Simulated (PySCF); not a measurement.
C$_{2}$H$_{10}$Al$_{2}$O$_{4}$, singlet, geometry from GFN2-xTB (such geometries of metal compounds can be far from the true shape).

Here is a job for PySCF.
```python
from pyscf import gto, scf, dft

mol = gto.Mole()
mol.atom = '''
    Al    1.27861664   -0.10478913   -0.00879224
    Al   -1.27847983    0.10484609    0.02037651
    C    -0.03670196    1.75562341   -0.31964601
    H     0.98916116    1.90607584    0.06485734
    H    -0.64017985    2.51850419    0.18371512
    H    -0.01312590    2.02294181   -1.37683142
    O     1.80905857   -0.01905133    1.54985466
    H     2.01234836   -0.03476708    2.47020330
    O     2.29792983    0.02830284   -1.29494058
    H     2.83484455    0.05258999   -2.06927220
    C     0.02934674   -1.75868539   -0.30314788
    H    -0.98713227   -1.90523122    0.10693582
    H     0.64463238   -2.51665061    0.19329687
    H    -0.01915844   -2.03638178   -1.35680243
    O    -1.77195451    0.03449775    1.59188330
    H    -1.95345427    0.05928468    2.51657720
    O    -2.32786724   -0.04076578   -1.23997014
    H    -2.88291617   -0.07260220   -2.00112969
'''
mol.basis = 'sto-3g'
mol.verbose = 4
mol.build()

mf = dft.RKS(mol)
mf.xc = 'camb3lyp'
mf.kernel()
```

### Question
Predict the Mulliken (on the basis functions themselves) charges in atom order from CAMB3LYP/STO-3G run with PySCF.

### Answer
Al1 1.03, Al2 1.03, C3 -0.49, H4 0.05, H5 0.07, H6 0.06, O7 -0.56, H8 0.20, O9 -0.56, H10 0.20, C11 -0.49, H12 0.05, H13 0.07, H14 0.06, O15 -0.56, H16 0.20, O17 -0.56, H18 0.20

### Question
What is the computed dipole moment (CAMB3LYP/STO-3G)?

### Answer
0.09 D

### Question
Roughly what does it cost on one core?

### Answer
about 21 core-seconds (a rough figure).
